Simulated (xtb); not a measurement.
Someone meant to run GFN2-xTB in xtb 6.7.1 on Cl$_{2}$Sr (SMILES [Cl][Sr][Cl]), singlet, at a GFN2-xTB geometry (such geometries of metal compounds can be far from the true shape), atoms displaced at random by about 0.06 Å a coordinate.

xtb was given this input:
```
$ xtb mol.xyz --gfn 2 --chrg 0 --uhf 0 --opt --iterations 3 --json

# file mol.xyz
3

Sr     0.26202959    -0.70735619     0.07838954
Cl     1.23364835     1.09428625    -1.44671082
Cl    -1.72048689     0.31707817     1.26535590
```

Output, abridged:

```
          :  -> wf. convergence          0.1000000E-03 e    :
          :  Broyden damping             0.4000000          :
          :  net charge                          0          :
          :  unpaired electrons                  0          :
          ...................................................

 iter      E             dE          RMSdq      gap      omega  full diag
   1     -7.2698641 -0.726986E+01  0.587E+01    0.57       0.0  T
   2     -8.9868305 -0.171697E+01  0.235E+01   12.18       1.0  T
   3     -9.3927482 -0.405918E+00  0.251E+01    4.45       1.0  T

   *** convergence criteria cannot be satisfied within 3 iterations ***

         #    Occupation            Energy/Eh            Energy/eV
      -------------------------------------------------------------
         1        2.0000           -1.0576456             -28.7800
         2        2.0000           -1.0558937             -28.7323
         3        2.0000           -0.4546902             -12.3728
         4        2.0000           -0.4429458             -12.0532
         5        2.0000           -0.4411464             -12.0042
         6        2.0000           -0.4405195             -11.9871
         7        2.0000           -0.4387397             -11.9387
         8        2.0000           -0.4377736             -11.9124 (HOMO)
ERROR STOP

Error termination. Backtrace:
         9                         -0.2741334              -7.4595 (LUMO)
        10                         -0.0408345              -1.1112
        11                          0.0106061               0.2886
        12                          0.0113509               0.3089
        13                          0.0116158               0.3161
       ...                                ...                  ...
        27                          0.5295524              14.4099
      -------------------------------------------------------------
                  HL-Gap            0.1636403 Eh            4.4529 eV
             Fermi-level           -0.3559535 Eh           -9.6860 eV

########################################################################
[ERROR] Program stopped due to fatal error
-3- Single point calculation terminated
-2- xtb_calculator_singlepoint: Electronic structure method terminated
-1- scf: Self consistent charge iterator did not converge
########################################################################

abnormal termination of xtb
```

**Question.** Find the mistake and give the fix.

**Answer.** --iterations 3 is too few SCF cycles. The run doesn't converge: `-1- scf: Self consistent charge iterator did not converge`. Mend: leave the default.
```diff
-$ xtb mol.xyz --gfn 2 --chrg 0 --uhf 0 --opt --iterations 3 --json
+$ xtb mol.xyz --gfn 2 --chrg 0 --uhf 0 --opt --json
```
The mended run converges to -9.68117 Eh.
